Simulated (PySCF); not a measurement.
PySCF input for C₂H₄F₂, SMILES FCCF, PBE/def2-TZVPD. Geometry optimised at PBE-D3(BJ)/def2-SVP. The values are those of a single conformer.

```python
import numpy as np
from pyscf import gto, scf, dft, lo
from pyscf.data import radii
from pyscf.prop.polarizability import rks as pol

mol = gto.M(
    atom='''
    F    -1.45206861   -0.16858151   -0.54637795
    C    -0.68997295    0.30699121    0.50472828
    C     0.68997295   -0.30699121    0.50472828
    F     1.45206861    0.16858151   -0.54637794
    H    -1.19632669    0.06064957    1.46713470
    H    -0.60777694    1.41446097    0.42189713
    H     1.19632669   -0.06064958    1.46713469
    H     0.60777693   -1.41446097    0.42189712
    ''',
    basis='def2-TZVPD',
    charge=0,
    spin=0,
    symmetry=True,
    max_memory=1600,
    verbose=4,
)
mf = dft.RKS(mol, xc='pbe').density_fit(auxbasis='def2-universal-jkfit')
mf.grids.level = 3
mf.conv_tol = 1e-10
mf.max_cycle = 100
mf.kernel()
mf.analyze()

# [left out here: the lines that compute and print the populations, bond orders and multipoles]
```

Output:

```
PySCF version 2.14.0

[INPUT] verbose = 4
[INPUT] num. atoms = 8
[INPUT] num. electrons = 34
[INPUT] charge = 0
[INPUT] spin (= nelec alpha-beta = 2S) = 0
[INPUT] symmetry True subgroup None
[INPUT] Mole.unit = angstrom
[INPUT] Symbol           X                Y                Z      unit          X                Y                Z       unit  Magmom
[INPUT]  1 F     -1.452068610000  -0.168581510000  -0.546377950000 AA   -2.744011986978  -0.318572883566  -1.032504686001 Bohr   0.0
[INPUT]  2 C     -0.689972950000   0.306991210000   0.504728280000 AA   -1.303859908858   0.580129309549   0.953798216523 Bohr   0.0
[INPUT]  3 C      0.689972950000  -0.306991210000   0.504728280000 AA    1.303859908858  -0.580129309549   0.953798216523 Bohr   0.0
[INPUT]  4 F      1.452068610000   0.168581510000  -0.546377940000 AA    2.744011986978   0.318572883566  -1.032504667104 Bohr   0.0
[INPUT]  5 H     -1.196326690000   0.060649570000   1.467134700000 AA   -2.260729799607   0.114611076873   2.772482770846 Bohr   0.0
[INPUT]  6 H     -0.607776940000   1.414460970000   0.421897130000 AA   -1.148531961426   2.672943847187   0.797270028440 Bohr   0.0
[INPUT]  7 H      1.196326690000  -0.060649580000   1.467134690000 AA    2.260729799607  -0.114611095770   2.772482751949 Bohr   0.0
[INPUT]  8 H      0.607776930000  -1.414460970000   0.421897120000 AA    1.148531942529  -2.672943847187   0.797270009543 Bohr   0.0

nuclear repulsion = 127.075357864417
point group symmetry = C2
symmetry origin: [-5.55801803e-10 -5.55801797e-10 -5.55801748e-10]
symmetry axis x: [1.00000000e+00 1.29838367e-09 3.17262849e-09]
symmetry axis y: [ 1.29838366e-09 -1.00000000e+00  2.04994244e-09]
symmetry axis z: [-3.17262849e-09  2.04994247e-09  1.00000000e+00]
num. orbitals of irrep A = 95
num. orbitals of irrep B = 95
number of shells = 74
number of NR pGTOs = 258
number of NR cGTOs = 190
basis = def2-TZVPD
ecp = {}


[settings echo left out]
init E= -278.291820863164
[...]
MO #142 (B #71), energy= 3.3286852101061 occ= 0
MO #143 (A #72), energy= 3.39495378182891 occ= 0
MO #144 (B #72), energy= 3.44358867947382 occ= 0
MO #145 (A #73), energy= 3.6244133161374 occ= 0
MO #146 (B #73), energy= 3.64422560327405 occ= 0
MO #147 (A #74), energy= 3.73167888533498 occ= 0
MO #148 (B #74), energy= 3.73946316788491 occ= 0
MO #149 (A #75), energy= 3.78219600669838 occ= 0
MO #150 (B #75), energy= 3.80451401382732 occ= 0
MO #151 (A #76), energy= 3.92386743975813 occ= 0
MO #152 (B #76), energy= 3.95314030869421 occ= 0
MO #153 (A #77), energy= 3.98943553695365 occ= 0
MO #154 (B #77), energy= 4.08194937119763 occ= 0
MO #155 (A #78), energy= 4.17305801347237 occ= 0
MO #156 (B #78), energy= 4.21505939451155 occ= 0
MO #157 (A #79), energy= 4.3173653214187 occ= 0
MO #158 (B #79), energy= 4.35479640427085 occ= 0
MO #159 (A #80), energy= 4.5026189164459 occ= 0
MO #160 (B #80), energy= 4.71645111229985 occ= 0
MO #161 (B #81), energy= 5.25234892713753 occ= 0
MO #162 (A #81), energy= 5.29988734753063 occ= 0
MO #163 (A #82), energy= 6.74318930985685 occ= 0
MO #164 (B #82), energy= 6.74556467052906 occ= 0
MO #165 (B #83), energy= 6.75144061251206 occ= 0
MO #166 (A #83), energy= 6.75262384575944 occ= 0
MO #167 (A #84), energy= 6.84042526862286 occ= 0
MO #168 (A #85), energy= 6.84400333649639 occ= 0
MO #169 (B #84), energy= 6.86217943404939 occ= 0
MO #170 (B #85), energy= 6.86489312226686 occ= 0
MO #171 (A #86), energy= 7.12339895246647 occ= 0
MO #172 (B #86), energy= 7.15664792248536 occ= 0
MO #173 (B #87), energy= 7.168638560103 occ= 0
MO #174 (A #87), energy= 7.1767490864923 occ= 0
MO #175 (B #88), energy= 7.23534297424671 occ= 0
MO #176 (A #88), energy= 7.25243362061369 occ= 0
MO #177 (A #89), energy= 8.38098578586039 occ= 0
MO #178 (A #90), energy= 8.3952785252955 occ= 0
MO #179 (B #89), energy= 8.39619806463267 occ= 0
MO #180 (B #90), energy= 8.42566682844597 occ= 0
MO #181 (A #91), energy= 8.60127747655402 occ= 0
MO #182 (B #91), energy= 8.64849476116999 occ= 0
MO #183 (A #92), energy= 8.68633586469321 occ= 0
MO #184 (B #92), energy= 8.68977689598476 occ= 0
MO #185 (B #93), energy= 9.1349513063258 occ= 0
MO #186 (A #93), energy= 9.14248237952341 occ= 0
MO #187 (A #94), energy= 22.1961043564023 occ= 0
MO #188 (B #94), energy= 22.2197006920996 occ= 0
MO #189 (B #95), energy= 56.9410556301958 occ= 0
MO #190 (A #95), energy= 57.0487818350837 occ= 0
 ** Mulliken pop on meta-lowdin orthogonal AOs  **
 ** Mulliken pop  **
pop of  0 F 1s            1.99995
pop of  0 F 2s            1.84988
pop of  0 F 3s            0.00390
pop of  0 F 4s            0.00037
pop of  0 F 5s            0.00014
pop of  0 F 6s            0.00016
pop of  0 F 2px           1.82350
pop of  0 F 2py           1.90193
pop of  0 F 2pz           1.69629
pop of  0 F 3px           0.00296
pop of  0 F 3py           0.00353
pop of  0 F 3pz           0.00210
pop of  0 F 4px           0.00026
pop of  0 F 4py           0.00024
pop of  0 F 4pz           0.00015
pop of  0 F 5px           0.00034
pop of  0 F 5py           0.00049
pop of  0 F 5pz           0.00045
pop of  0 F 3dxy          0.00069
pop of  0 F 3dyz          0.00124
pop of  0 F 3dz^2         0.00129
pop of  0 F 3dxz          0.00226
pop of  0 F 3dx2-y2       0.00052
pop of  0 F 4dxy          0.00015
pop of  0 F 4dyz          0.00026
pop of  0 F 4dz^2         0.00021
pop of  0 F 4dxz          0.00055
pop of  0 F 4dx2-y2       0.00011
pop of  0 F 5dxy          0.00011
pop of  0 F 5dyz          0.00009
pop of  0 F 5dz^2         0.00013
pop of  0 F 5dxz          0.00021
pop of  0 F 5dx2-y2       0.00014
pop of  0 F 4f-3          0.00001
pop of  0 F 4f-2          0.00007
pop of  0 F 4f-1          0.00004
pop of  0 F 4f+0          0.00003
pop of  0 F 4f+1          0.00008
pop of  0 F 4f+2          0.00004
pop of  0 F 4f+3          0.00001
pop of  1 C 1s            1.99986
pop of  1 C 2s            1.00884
pop of  1 C 3s            0.00391
pop of  1 C 4s            0.00048
pop of  1 C 5s            0.00022
pop of  1 C 6s            0.00023
pop of  1 C 2px           0.93832
pop of  1 C 2py           1.07167
pop of  1 C 2pz           0.87899
pop of  1 C 3px           0.00455
pop of  1 C 3py           0.00344
pop of  1 C 3pz           0.00486
pop of  1 C 4px           0.00056
pop of  1 C 4py           0.00057
pop of  1 C 4pz           0.00061
pop of  1 C 3dxy          0.00195
pop of  1 C 3dyz          0.00251
pop of  1 C 3dz^2         0.00424
pop of  1 C 3dxz          0.00168
pop of  1 C 3dx2-y2       0.00224
pop of  1 C 4dxy          0.00040
pop of  1 C 4dyz          0.00033
pop of  1 C 4dz^2         0.00015
pop of  1 C 4dxz          0.00091
pop of  1 C 4dx2-y2       0.00049
pop of  1 C 5dxy          0.00028
pop of  1 C 5dyz          0.00026
pop of  1 C 5dz^2         0.00022
pop of  1 C 5dxz          0.00040
pop of  1 C 5dx2-y2       0.00043
pop of  1 C 4f-3          0.00069
pop of  1 C 4f-2          0.00006
pop of  1 C 4f-1          0.00031
pop of  1 C 4f+0          0.00019
pop of  1 C 4f+1          0.00078
pop of  1 C 4f+2          0.00016
pop of  1 C 4f+3          0.00008
pop of  2 C 1s            1.99986
pop of  2 C 2s            1.00884
pop of  2 C 3s            0.00391
pop of  2 C 4s            0.00048
pop of  2 C 5s            0.00022
pop of  2 C 6s            0.00023
pop of  2 C 2px           0.93832
pop of  2 C 2py           1.07167
pop of  2 C 2pz           0.87899
pop of  2 C 3px           0.00455
pop of  2 C 3py           0.00344
pop of  2 C 3pz           0.00486
pop of  2 C 4px           0.00056
pop of  2 C 4py           0.00057
pop of  2 C 4pz           0.00061
pop of  2 C 3dxy          0.00195
pop of  2 C 3dyz          0.00251
pop of  2 C 3dz^2         0.00424
pop of  2 C 3dxz          0.00168
pop of  2 C 3dx2-y2       0.00224
pop of  2 C 4dxy          0.00040
pop of  2 C 4dyz          0.00033
pop of  2 C 4dz^2         0.00015
pop of  2 C 4dxz          0.00091
pop of  2 C 4dx2-y2       0.00049
pop of  2 C 5dxy          0.00028
pop of  2 C 5dyz          0.00026
pop of  2 C 5dz^2         0.00022
pop of  2 C 5dxz          0.00040
pop of  2 C 5dx2-y2       0.00043
pop of  2 C 4f-3          0.00069
pop of  2 C 4f-2          0.00006
pop of  2 C 4f-1          0.00031
pop of  2 C 4f+0          0.00019
pop of  2 C 4f+1          0.00078
pop of  2 C 4f+2          0.00016
pop of  2 C 4f+3          0.00008
pop of  3 F 1s            1.99995
pop of  3 F 2s            1.84988
pop of  3 F 3s            0.00390
pop of  3 F 4s            0.00037
pop of  3 F 5s            0.00014
pop of  3 F 6s            0.00016
pop of  3 F 2px           1.82350
pop of  3 F 2py           1.90193
pop of  3 F 2pz           1.69629
pop of  3 F 3px           0.00296
pop of  3 F 3py           0.00353
pop of  3 F 3pz           0.00210
pop of  3 F 4px           0.00026
pop of  3 F 4py           0.00024
pop of  3 F 4pz           0.00015
pop of  3 F 5px           0.00034
pop of  3 F 5py           0.00049
pop of  3 F 5pz           0.00045
pop of  3 F 3dxy          0.00069
pop of  3 F 3dyz          0.00124
pop of  3 F 3dz^2         0.00129
pop of  3 F 3dxz          0.00226
pop of  3 F 3dx2-y2       0.00052
pop of  3 F 4dxy          0.00015
pop of  3 F 4dyz          0.00026
pop of  3 F 4dz^2         0.00021
pop of  3 F 4dxz          0.00055
pop of  3 F 4dx2-y2       0.00011
pop of  3 F 5dxy          0.00011
pop of  3 F 5dyz          0.00009
pop of  3 F 5dz^2         0.00013
pop of  3 F 5dxz          0.00021
pop of  3 F 5dx2-y2       0.00014
pop of  3 F 4f-3          0.00001
pop of  3 F 4f-2          0.00007
pop of  3 F 4f-1          0.00004
pop of  3 F 4f+0          0.00003
pop of  3 F 4f+1          0.00008
pop of  3 F 4f+2          0.00004
pop of  3 F 4f+3          0.00001
pop of  4 H 1s            0.87496
pop of  4 H 2s            0.00405
pop of  4 H 3s            0.00251
pop of  4 H 2px           0.00088
pop of  4 H 2py           0.00032
pop of  4 H 2pz           0.00080
pop of  4 H 3px           0.00070
pop of  4 H 3py           0.00077
pop of  4 H 3pz           0.00084
pop of  5 H 1s            0.87183
pop of  5 H 2s            0.00450
pop of  5 H 3s            0.00265
pop of  5 H 2px           0.00046
pop of  5 H 2py           0.00088
pop of  5 H 2pz           0.00062
pop of  5 H 3px           0.00112
pop of  5 H 3py           0.00042
pop of  5 H 3pz           0.00091
pop of  6 H 1s            0.87496
pop of  6 H 2s            0.00405
pop of  6 H 3s            0.00251
pop of  6 H 2px           0.00088
pop of  6 H 2py           0.00032
pop of  6 H 2pz           0.00080
pop of  6 H 3px           0.00070
pop of  6 H 3py           0.00077
pop of  6 H 3pz           0.00084
pop of  7 H 1s            0.87183
pop of  7 H 2s            0.00450
pop of  7 H 3s            0.00265
pop of  7 H 2px           0.00046
pop of  7 H 2py           0.00088
pop of  7 H 2pz           0.00062
pop of  7 H 3px           0.00112
pop of  7 H 3py           0.00042
pop of  7 H 3pz           0.00091
 [note: PySCF takes these on meta-Lowdin orbitals]
 ** Mulliken atomic charges  **
charge of    0F =     -0.29490
charge of    1C =      0.06413
charge of    2C =      0.06413
charge of    3F =     -0.29490
charge of    4H =      0.11416
charge of    5H =      0.11660
charge of    6H =      0.11416
charge of    7H =      0.11660
Dipole moment(X, Y, Z, Debye): -0.00000, -0.00000,  2.50985
Mulliken charges [-0.2507 -0.0788 -0.0788 -0.2507  0.1782  0.1513  0.1782  0.1513] spin [0. 0. 0. 0. 0. 0. 0. 0.]
lowdin charges [-0.0245 -0.2274 -0.2274 -0.0245  0.1247  0.1272  0.1247  0.1272] spin [0. 0. 0. 0. 0. 0. 0. 0.]
meta_lowdin charges [-0.2949  0.0641  0.0641 -0.2949  0.1142  0.1166  0.1142  0.1166] spin [0. 0. 0. 0. 0. 0. 0. 0.]
IAO charges [-0.3137  0.0187  0.0187 -0.3137  0.145   0.15    0.145   0.15  ] spin [0. 0. 0. 0. 0. 0. 0. 0.]
bond order F1-C2: Mayer 0.868, Wiberg (Lowdin) 2.017
bond order F1-C3: Mayer 0.083, Wiberg (Lowdin) 0.282
bond order C2-C3: Mayer 1.030, Wiberg (Lowdin) 1.238
bond order C2-F4: Mayer 0.083, Wiberg (Lowdin) 0.282
bond order C3-F4: Mayer 0.868, Wiberg (Lowdin) 2.017
bond order F1-H5: Mayer 0.025, Wiberg (Lowdin) 0.160
bond order C2-H5: Mayer 0.956, Wiberg (Lowdin) 0.779
bond order C3-H5: Mayer 0.025, Wiberg (Lowdin) 0.152
bond order F1-H6: Mayer 0.022, Wiberg (Lowdin) 0.159
bond order C2-H6: Mayer 0.973, Wiberg (Lowdin) 0.780
bond order C3-H6: Mayer 0.029, Wiberg (Lowdin) 0.150
bond order C2-H7: Mayer 0.025, Wiberg (Lowdin) 0.152
bond order C3-H7: Mayer 0.956, Wiberg (Lowdin) 0.779
bond order F4-H7: Mayer 0.025, Wiberg (Lowdin) 0.160
bond order C2-H8: Mayer 0.029, Wiberg (Lowdin) 0.150
bond order C3-H8: Mayer 0.973, Wiberg (Lowdin) 0.780
bond order F4-H8: Mayer 0.022, Wiberg (Lowdin) 0.159
 [note: plain Lowdin charges and Wiberg (Lowdin) orders are distorted in a large, diffuse basis such as this one; C-F is a single bond, as the Mayer order shows]
dipole / D [-0.     -0.      2.5099] traceless quadrupole (Buckingham) / D A [[-4.1736 -1.8902 -0.    ]
 [-1.8902  2.6866 -0.    ]
 [-0.     -0.      1.487 ]]
ESP charges [-0.2065  0.0547  0.0547 -0.2065  0.0597  0.0921  0.0597  0.0921]
Isotropic polarizability 31.9606578338
Polarizability anisotropy 2.20399207271
 [note: in bohr^3; PySCF forms this from the diagonal elements only and leaves out the xy element, -0.607, so the full anisotropy is larger]
```

Self-consistency was reached.
